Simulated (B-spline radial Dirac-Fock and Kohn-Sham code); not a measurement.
## X-ray scattering factor of Fr⁷¹⁺

System: Fr⁷¹⁺ in the configuration [Ne] 3s2 3p4.

Input of the calculation (task.json; shells as n, l, electrons):

```json
{"items": [{
  "Z": 87,
  "q": 71,
  "cfg": [[1, 0, 2], [2, 0, 2], [2, 1, 6], [3, 0, 2], [3, 1, 4]],
  "A": 223,
  "rrms": 5.6951,
  "do": ["scatter"],
  "s": [0.0, 0.05, 0.07, 0.08, 0.11, 0.13, 0.17, 0.21, 0.26, 0.33, 0.41, 0.51, 0.64, 0.8, 1.0, 1.26, 1.58, 1.98, 2.48, 3.11, 3.89, 4.88, 6.11],
  "pz": [0, 0.1, 0.14, 0.19, 0.26, 0.35, 0.48, 0.66, 0.9, 1.2, 1.7, 2.3, 3.2, 4.3, 6.0, 8.2, 11.0, 15.0, 21.0, 29.0, 39.0],
  "hv_scatter": [2000, 5000, 10000, 17479.3, 30000, 50000, 100000, 200000]
}]}
```

Run with: `python xray_run.py task.json out`

Method: relativistic Hartree-Fock (Dirac-Fock) wave functions, averaged over the configuration. Computed with a radial atomic solver. f₀ is the Fourier transform of the spherical electron density, S the Waller-Hartree incoherent function, and s = sin θ/λ. The electron scattering factor follows from the Mott-Bethe formula f_e = 0.023934 Å⁻¹·(Z − f₀)/s².

| s (Å⁻¹) | f₀ | S | f_e (Å) |
| --- | --- | --- | --- |
| 0 | 16.000 | 0.000 | – |
| 0.05 | 15.997 | 0.004 | 679.759 |
| 0.07 | 15.993 | 0.008 | 346.832 |
| 0.08 | 15.991 | 0.011 | 265.551 |
| 0.11 | 15.983 | 0.020 | 140.472 |
| 0.13 | 15.977 | 0.028 | 100.584 |
| 0.17 | 15.960 | 0.048 | 58.833 |
| 0.21 | 15.939 | 0.073 | 38.566 |
| 0.26 | 15.907 | 0.111 | 25.171 |
| 0.33 | 15.851 | 0.178 | 15.637 |
| 0.41 | 15.771 | 0.273 | 10.142 |
| 0.51 | 15.648 | 0.417 | 6.566 |
| 0.64 | 15.452 | 0.646 | 4.181 |
| 0.8 | 15.158 | 0.983 | 2.687 |
| 1 | 14.718 | 1.475 | 1.730 |
| 1.26 | 14.048 | 2.197 | 1.100 |
| 1.58 | 13.118 | 3.149 | 0.708 |
| 1.98 | 11.883 | 4.331 | 0.459 |
| 2.48 | 10.378 | 5.668 | 0.298 |
| 3.11 | 8.746 | 7.050 | 0.194 |
| 3.89 | 7.253 | 8.359 | 0.126 |
| 4.88 | 6.022 | 9.623 | 0.081 |
| 6.11 | 4.972 | 10.867 | 0.053 |

f₀ starts at the number of electrons, 16, and has fallen to half at s ≈ 3.50 Å⁻¹. The sum of ⟨r²⟩ over the electrons is 0.1871 bohr². For an ion f_e diverges as s goes to zero, because of the net charge.
